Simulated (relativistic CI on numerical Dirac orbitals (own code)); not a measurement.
# Ac48+: q coefficients and field-shift factors

These numbers are calculated, not measured: Dirac-Coulomb-Breit CI, orbitals from a KLI potential per configuration, derivatives by finite differences, unscaled Slater integrals, QED left out (own radial code, finite nucleus).

CI space (outside the closed core [Ar] 3d10): 4s²4p⁶4d⁵, 4s²4p⁶4d⁴4f, 4s²4p⁴4d⁷, 4s4p⁶4d⁶, 4p⁶4d⁷, 4s²4p⁶4d⁴5s, 4s²4p⁶4d³5s², 4p⁶4d⁵5s². Levels of other configurations are missing.

With x = (α/α₀)² − 1 an excitation energy changes as ω = ω₀ + qx; K = 2q/ω₀ is the relative enhancement. Terms are leading LS components, so labels can repeat. The field-shift factor is F = δν/δ⟨r²⟩ for the transition from the lowest level.

Lowest level 4s²4p⁶4d⁵ ²D5/2.

| Level | ω₀ (cm⁻¹) | q (cm⁻¹) | K | F (GHz/fm²) |
| --- | --- | --- | --- | --- |
| 4s²4p⁶4d⁵ ⁶S5/2 | 331671 | 397200 | 2.4 | 25.2 |
| 4s²4p⁶4d⁵ ⁴G7/2 | 382889 | 392200 | 2.05 | 25.1 |
| 4s²4p⁶4d⁵ ⁴D3/2 | 386784 | 395400 | 2.04 | 23.9 |
| 4s²4p⁶4d⁵ ²H11/2 | 395607 | 389300 | 1.97 | 26.7 |
| 4s²4p⁶4d⁵ ²G9/2 | 415236 | 394400 | 1.9 | 25.9 |
| 4s²4p⁶4d⁵ ²D5/2 | 428220 | 399100 | 1.86 | 25.1 |
| 4s²4p⁶4d⁵ ⁴P1/2 | 442725 | 411100 | 1.86 | 24.3 |
| 4s²4p⁶4d⁵ ²F7/2 | 446766 | 395400 | 1.77 | 24.4 |
| 4s²4p⁶4d⁵ ²D3/2 | 517227 | 412700 | 1.6 | 27.3 |
| 4s²4p⁶4d⁵ ⁶S5/2 | 706216 | 787200 | 2.23 | 48.5 |
| 4s²4p⁶4d⁵ ⁴D7/2 | 747100 | 790700 | 2.12 | 48.8 |
| 4s²4p⁶4d⁵ ⁴G11/2 | 756031 | 786600 | 2.08 | 51 |
| 4s²4p⁶4d⁵ ⁴G9/2 | 760877 | 787900 | 2.07 | 49.4 |

At this charge energies of transitions that change n are usually good to better than 1 %, and those within a shell (Δn = 0) to a few per cent.
